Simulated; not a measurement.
All-electron atom: Rn IV in [Hg] 6p3.

All-electron calculation, Dirac Kohn-Sham, PBE, spin-unpolarised, spherical densities, point nucleus; open shells are shared between the two j in proportion to 2j + 1. Program: a radial shooting solver on a logarithmic mesh with Libxc functionals.

Energy parts (eV):
total: -642706.86
kinetic: 762984.13
electron-nucleus: -1636299.02
Hartree: 242129.02
exchange-correlation: -11520.99

Orbitals (lengths in bohr, moments of r in powers of bohr):
| orbital | occ. | eigenvalue (eV) | <r^4> | small-component weight |
|---|---|---|---|---|
| 1s1/2 | 2 | -98487.40 | 2.778e-07 | 1.09e-01 |
| 2s1/2 | 2 | -17941.74 | 0.00003899 | 2.54e-02 |
| 2p1/2 | 2 | -17258.56 | 0.00002274 | 2.55e-02 |
| 2p3/2 | 4 | -14506.81 | 0.00003892 | 2.21e-02 |
| 3s1/2 | 2 | -4423.124 | 0.001397 | 8.62e-03 |
| 3p1/2 | 2 | -4114.320 | 0.001201 | 8.56e-03 |
| 3p3/2 | 4 | -3491.906 | 0.001780 | 7.57e-03 |
| 3d3/2 | 4 | -2992.760 | 0.001149 | 7.46e-03 |
| 3d5/2 | 6 | -2862.517 | 0.001290 | 7.20e-03 |
| 4s1/2 | 2 | -1078.312 | 0.02962 | 3.03e-03 |
| 4p1/2 | 2 | -942.3898 | 0.03080 | 2.93e-03 |
| 4p3/2 | 4 | -785.9372 | 0.04451 | 2.55e-03 |
| 4d3/2 | 4 | -566.6119 | 0.04926 | 2.34e-03 |
| 4d5/2 | 6 | -537.4772 | 0.05478 | 2.25e-03 |
| 4f5/2 | 6 | -251.2160 | 0.07006 | 1.90e-03 |
| 4f7/2 | 8 | -244.1740 | 0.07401 | 1.86e-03 |
| 5s1/2 | 2 | -232.1962 | 0.6220 | 8.84e-04 |
| 5p1/2 | 2 | -183.0001 | 0.7938 | 7.94e-04 |
| 5p3/2 | 4 | -150.2660 | 1.178 | 6.70e-04 |
| 5d3/2 | 4 | -79.7958 | 2.498 | 4.86e-04 |
| 5d5/2 | 6 | -75.3309 | 2.837 | 4.59e-04 |
| 6s1/2 | 2 | -50.8003 | 17.77 | 1.89e-04 |
| 6p1/2 | 1 | -38.1034 | 29.96 | 1.47e-04 |
| 6p3/2 | 2 | -33.2687 | 44.39 | 1.21e-04 |

The highest occupied level is 6p3/2 at -33.269 eV. Summed over all electrons, <r^2> = 48.55 bohr^2, which gives a Langevin (diamagnetic) susceptibility term of -38.5 x 10^-6 cm^3/mol.

Timing: the calculation behind this took 0.25 s (wall time) on one thread (processor not recorded).
